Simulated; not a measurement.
Values are calculated unless marked as measured or tabulated.
Task: Species: neutral plutonium. Configuration: [Xe] 4f14 5d10 5f6 6s1 6p6 7s2 6d1 (not the ground configuration). Code: a radial shooting solver on a logarithmic mesh with Libxc functionals. Model: Dirac Kohn-Sham, exchange-only PBE, spin-unpolarised, spherical densities, point nucleus; open shells fill j = l - 1/2 first.

Spin-orbit splittings of the eigenvalues, e(l+1/2) - e(l-1/2), with zeta = 2 splitting/(2l+1) and mean radii in bohr:

| shell | occ. | splitting (eV) | zeta (eV) | <r> j=l-1/2 | <r> j=l+1/2 |
|---|---|---|---|---|---|
| 2p | 6 | 4265 | 2844 | 0.04412 | 0.05463 |
| 3p | 6 | 988.5 | 659.0 | 0.1336 | 0.1525 |
| 3d | 10 | ? | ? | 0.1313 | 0.1369 |
| 4p | 6 | 260.5 | 173.7 | 0.3069 | 0.3440 |
| 4d | 10 | 47.54 | 19.01 | 0.3398 | 0.3508 |
| 4f | 14 | 12.62 | 3.605 | 0.3380 | 0.3433 |
| 5p | 6 | 63.23 | 42.15 | 0.6642 | 0.7438 |
| 5d | 10 | 9.390 | 3.756 | 0.8282 | 0.8563 |
| 5f | 6 | 1.057 | 0.3021 | 1.355 | 1.408 |
| 6p | 6 | 10.18 | 6.785 | 1.579 | 1.831 |
| 6d | 1 | 0.4947 | 0.1979 | 3.232 | 3.573 |

Estimate the 3d splitting.

Result: 198.0 eV (zeta = 79.18 eV).

The calculation behind this took 0.26 s (wall time) on one thread (processor not recorded).
